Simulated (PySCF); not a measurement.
Deuteron quadrupole couplings in In(SeMe2)H3

Compound: In(SeMe2)H3, C2H9InSe.
Geometry (PBE0-D3(BJ)/def2-SVP, Å), atoms numbered from 1 in this order:
```xyz
13
C2H9InSe angstrom
In     0.5662    0.8099   -2.0303
Se     0.4901    0.6798    0.8206
C      0.9531   -1.1982    0.9682
C     -1.4340    0.4856    0.9635
H      0.4388   -1.7659    0.1813
H      0.6839   -1.5688    1.9660
H      2.0392   -1.2728    0.8259
H     -1.7939   -0.2058    0.1897
H     -1.6976    0.1268    1.9671
H     -1.8693    1.4798    0.7982
H      2.2899    0.7542   -2.2488
H     -0.2998    2.3079   -2.2101
H     -0.3360   -0.6845   -2.1690
```

Level: PBE0/pcSseg-1 (def2-TZVP on In) (PySCF, non-relativistic but for the core potentials past Kr); Q(2H) = 0.00286 b; rigid geometry, the same for H and D, with no vibrational averaging.

**Question.** Give the electric field gradient Vzz (the principal value of largest size), its asymmetry and the 2H coupling at each hydrogen.

**Answer.** 
```
atom  bonded to  bond length (Å)  Vzz (au)     η  χzz (kHz)
  H5         C3            1.098    0.2874  0.02        193
  H6         C3            1.098    0.2940  0.03        198
  H7         C3            1.098    0.2925  0.04        197
  H8         C4            1.098    0.2879  0.02        193
  H9         C4            1.098    0.2941  0.03        198
 H10         C4            1.098    0.2923  0.04        196
 H11        In1            1.738    0.0915  0.07         62
 H12        In1            1.740    0.0913  0.07         61
 H13        In1            1.751    0.0882  0.08         59
```

**Question.** Average by the element that carries the hydrogen.

**Answer.** on C: 196 kHz over 6 positions, mean bond length 1.098 Å; on In: 61 kHz over 3 positions, mean bond length 1.743 Å.

**Question.** A static deuteron (I = 1) shows a doublet split by (3/2)χ, (3/4)χ(1 + η) and (3/4)χ(1 − η) with the field along z, y and x of the gradient. What are these for H6?

**Answer.** With |χ| = 197.6 kHz and η = 0.028: 296, 152 and 144 kHz, to first order and without motion.

Isolated species at its PBE0-D3(BJ)/def2-SVP geometry, gas phase. Atoms past krypton carry effective core potentials; spin–orbit coupling is left out. The calculation is non-relativistic apart from the core potentials, for selenium too. With a basis this small, the couplings can be 20 % off.

Run time: the PBE0/pcSseg-1 In:def2-TZVP NMR shielding run behind this (13 atoms in its input) took 22 s (wall time) on one thread of Arm Neoverse V2, with a peak memory of 0.99 GiB. The host was shared with other jobs.
